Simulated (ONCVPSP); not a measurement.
**Pseudopotential generation for protactinium: ONCV, PBEsol, scalar-relativistic.**

protactinium, optimised norm-conserving Vanderbilt (ONCV), made with ONCVPSP 4.0.1 (PBEsol, scalar-relativistic). Core [Xe] 4f14 5d10, reference 5f2 6s2 6p6 6d1 7s1.75 (charge +0.25). Waves: 6s+7s: rc 2.20 bohr, ncon 4, nbas 7, qcut 4.8 1/bohr, 2 projectors; 6p: rc 2.05 bohr, ncon 5, nbas 8, qcut 4.5 1/bohr, 2 projectors, debl 3.5 Ha; 6d: rc 4.00 bohr, ncon 3, nbas 7, qcut 4.1 1/bohr, 2 projectors, debl 1.4 Ha; 5f: rc 1.45 bohr, ncon 3, nbas 8, qcut 8 1/bohr, 2 projectors, debl 2.9 Ha. Local part: polynomial inside 1.20 bohr (lpopt 5, dvloc0 1 Ha). Core correction: none.

Poles of the logarithmic derivatives, all-electron (AE) and pseudo (PS). s: poles at -1.3, 4.5 (AE) and -1.3, 4.3 (PS) Ha. p: poles at 0.4 (AE) and 0.4, 1.0 (PS) Ha. d: poles at 0.0, 1.5, 3.8 (AE) and 0.0, 1.5, 2.5, 3.8 (PS) Ha. f: poles at 1.7 (AE) and 1.7 (PS) Ha. Test radii: s 2.23, p 2.08, d 4.06, f 1.47 bohr.

* Cutoffs needed: 50 Ha and 164 Ha (the cutoffs (Ha) at which the residual kinetic energy of the hardest occupied pseudo-wave falls to 1 and 0.1 mHa per electron)
* Ghost test: ghosts flagged at negative energy: s at -186.5 eV; GHOST(+) flagged for p at 26.0 eV, d at 69.5 eV; a true bound ghost makes a file unfit for plane-wave use
* Largest excitation error: -45 meV (all-electron minus pseudo) for 5f3 6s2 6p6 6d0 7s1, out of 4 test configurations

The ONCVPSP run behind this took 6.4 s of wall time on one thread (processor not recorded).
